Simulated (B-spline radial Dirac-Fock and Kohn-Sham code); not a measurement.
## Db⁵⁺: input and output of one calculation

ΔSCF core binding energies without Breit or QED terms, calculated with a radial B-spline solver. Keys: rel is the Hamiltonian (dirac, or spin-free x2c and nr, where L3 and M5 stand for the whole 2p and 3d shells), method is hf or an exchange,correlation pair (spin-unpolarised, also for the hole states), nuc the nuclear model, radius_factor scales its radius, rmax is the box in bohr, h the logarithmic mesh step, order the B-spline order, points the quadrature points per cell, c_factor scales the speed of light, and damp, ndamp, maxit and tol steer the iteration. The run stops when the commutator error falls below 10·tol·max(1, Z/10), or the numerical noise floor, and the energy has settled to about 1e-8 Ha; the virial ratio is −V/T.

Input (task.json):

```json
{"items": [{"Z": 105, "q": 5, "cfg": [[1, 0, 2], [2, 0, 2], [2, 1, 6], [3, 0, 2], [3, 1, 6], [3, 2, 10], [4, 0, 2], [4, 1, 6], [4, 2, 10], [4, 3, 14], [5, 0, 2], [5, 1, 6], [5, 2, 10], [5, 3, 14], [6, 0, 2], [6, 1, 6]], "A": 268, "rrms": 5.9599, "do": "settings", "holes": ["K", "L3", "M5"],
  "settings": [{"rel": "dirac", "method": "b88,lyp", "nuc": "fermi", "radius_factor": 1.0, "rmax": 45.0, "h": 0.3, "order": 8, "points": 10, "c_factor": 1.0, "maxit": 60, "damp": 0.5, "ndamp": 3, "tol": 1e-08}]}]}
```

Command: `python xray2_run.py task.json out`

Ground-state iterations:

```
iter   energy (Ha)        error
   1   -39700.38383626  5.41e+00
   2   -39707.74101569  7.96e-01
   3   -39715.92719435  2.20e-01
   4   -39716.16218402  7.37e-02
   5   -39716.18354310  2.43e-02
   6   -39716.18761558  6.42e-03
   7   -39716.18784165  4.54e-03
   8   -39716.18814779  1.25e-04
   9   -39716.18814801  1.20e-05
  10   -39716.18814802  1.78e-07
```

The ground state converged in 10 iterations, with total energy -39716.18815 Ha, virial ratio 1.74764 and highest orbital energy -74.39 eV. ΔSCF binding energies: K (1s) 162121.8 eV, L3 (2p3/2) 23479.6 eV, M5 (3d5/2) 5188.5 eV.
